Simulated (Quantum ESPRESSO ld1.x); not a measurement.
The neptunium ion Np+, configuration [Hg] 5f4.25 6p5.75 6d1 7s1 (fractional occupations, a model configuration). Method: non-relativistic Kohn-Sham, revPBE, spin-unpolarised, spherical densities, point nucleus; relativity is left out, which matters for an element this heavy; computed with ld1.x of Quantum ESPRESSO 7.5.

Normalised radial functions P(r) = r R(r), r in bohr:

| r | 5d | 7p |
|---|---|---|
| 0.0009077 | 0.0000 | 0.0002 |
| 0.001291 | 0.0000 | 0.0004 |
| 0.001835 | 0.0001 | 0.0008 |
| 0.002589 | 0.0002 | 0.0015 |
| 0.003681 | 0.0005 | 0.0029 |
| 0.005234 | 0.0014 | 0.0055 |
| 0.007383 | 0.0037 | 0.0098 |
| 0.0105 | 0.0098 | 0.0171 |
| 0.01481 | 0.0241 | 0.0275 |
| 0.02106 | 0.0572 | 0.0402 |
| 0.02994 | 0.1253 | 0.0495 |
| 0.04223 | 0.2413 | 0.0441 |
| 0.06005 | 0.3980 | 0.0112 |
| 0.0847 | 0.4970 | -0.0417 |
| 0.1204 | 0.3527 | -0.0693 |
| 0.1713 | -0.1476 | -0.0123 |
| 0.2416 | -0.6556 | 0.0834 |
| 0.3435 | -0.5055 | 0.0656 |
| 0.4884 | 0.4309 | -0.0881 |
| 0.6889 | 1.2031 | -0.1307 |
| 0.9796 | 1.0860 | 0.0644 |
| 1.382 | 0.5056 | 0.2352 |
| 1.965 | 0.1194 | 0.1176 |
| 2.794 | 0.0125 | -0.2201 |
| 3.941 | 0.0005 | -0.4782 |
| 5.604 | 0.0000 | -0.4601 |
| 7.968 | 0.0000 | -0.2407 |
| 11.24 | 0.0000 | -0.0610 |
| 15.98 | 0.0000 | -0.0056 |
| 22.54 | 0.0000 | -0.0002 |
| 32.05 | 0.0000 | 0.0000 |

5d: eigenvalue -115.56 eV, 2 radial nodes at r = 0.157, 0.423 bohr, <r> = 0.860 bohr, 90 % of the charge inside 1.25 bohr. 7p (empty): eigenvalue -5.296 eV, 5 radial nodes at r = 0.0649, 0.179, 0.404, 0.893, 2.25 bohr, <r> = 5.23 bohr, 90 % of the charge inside 7.56 bohr.

The run behind this took 0.66 s of wall time on one thread (processor not recorded).
